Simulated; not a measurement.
N4+, 3 electrons, occupied as [He] 2s1 (the NIST ground configuration). Method: scalar-relativistic Kohn-Sham, PBEsol, spin-polarised, spherical densities, finite nucleus; open shells are filled with parallel spins first; Fermi nuclear charge, rms radius 2.5582 fm; computed with a radial shooting solver on a logarithmic mesh with Libxc functionals.

Local quantities along the radius. ELF = 1/(1 + alpha^2) is the electron localisation function; alpha = (tau - tau_W)/tau_unif compares the Pauli kinetic energy density with that of the uniform gas (summed over spins); 4 pi r^2 rho is in e/bohr. tau is taken from the large components.

r (bohr)    ELF       alpha  4 pi r^2 rho
0.007914  1.000   1.376e-06        0.1459
0.008781  1.000   1.699e-06        0.1774
0.009666  1.000   2.070e-06        0.2122
0.01064   1.000   2.528e-06        0.2536
0.01181   1.000   3.147e-06        0.3071
0.013     1.000   3.861e-06        0.3658
0.01431   1.000   4.751e-06        0.4351
0.01575   1.000   5.861e-06        0.5165
0.01747   1.000   7.383e-06        0.6206
0.01923   1.000   9.165e-06        0.7335
0.02117   1.000  0.00001142        0.8648
0.02349   1.000  0.00001454         1.030
0.02586   1.000  0.00001826         1.208
0.02846   1.000  0.00002301         1.411
0.03158   1.000  0.00002974         1.662
0.03477   1.000  0.00003787         1.926
0.03827   1.000  0.00004849         2.222
0.04212   1.000  0.00006247         2.551
0.04674   1.000  0.00008282         2.944
0.05145   1.000   0.0001083         3.340
0.05664   1.000   0.0001426         3.765
0.06284   1.000   0.0001942         4.252
0.06917   1.000   0.0002608         4.718
0.07614   1.000   0.0003540         5.190
0.08449   1.000   0.0004996         5.692
0.093     1.000   0.0006958         6.132
0.1024    1.000   0.0009831         6.529
0.1127    1.000    0.001411         6.864
0.125     1.000    0.002129         7.133
0.1376    1.000    0.003175         7.273
0.1515    1.000    0.004836         7.291
0.1681    1.000    0.007837         7.159
0.1851    1.000     0.01257         6.890
0.2037    1.000     0.02076         6.485
0.226     0.999     0.03702         5.906
0.2488    0.996     0.06540         5.269
0.2739    0.986      0.1196         4.567
0.3015    0.951      0.2261         3.842
0.3345    0.823      0.4635         3.079
0.3682    0.550      0.9044         2.441
0.4053    0.257       1.700         1.902
0.4497    0.102       2.960         1.455
0.495     0.062       3.898         1.178
0.5449    0.068       3.689         1.024
0.6046    0.150       2.379        0.9698
0.6656    0.393       1.244        0.9908
0.7326    0.749      0.5791         1.041
0.8064    0.938      0.2579         1.086
0.8948    0.989      0.1060         1.096
0.985     0.998     0.04663         1.051
1.084     1.000     0.02052        0.9518
1.203     1.000    0.008404        0.7963
1.324     1.000    0.003650        0.6291
1.458     1.000    0.001559        0.4621
1.617     1.000   0.0006032        0.3032
1.78      1.000   0.0002425        0.1885
1.96      1.000  0.00009345        0.1071
2.157     1.000  0.00003431       0.05520
2.394     1.000  0.00001090       0.02383
2.635     1.000   3.551e-06      0.009688
2.9       1.000   1.080e-06      0.003455
3.218     1.000   2.725e-07     0.0009620
3.543     1.000   6.965e-08     0.0002511

On this mesh the ELF has minima near r = 0.50 bohr, which separate the shells.

Run time: the run behind this needed 0.05 s of wall time on one thread (processor not recorded).
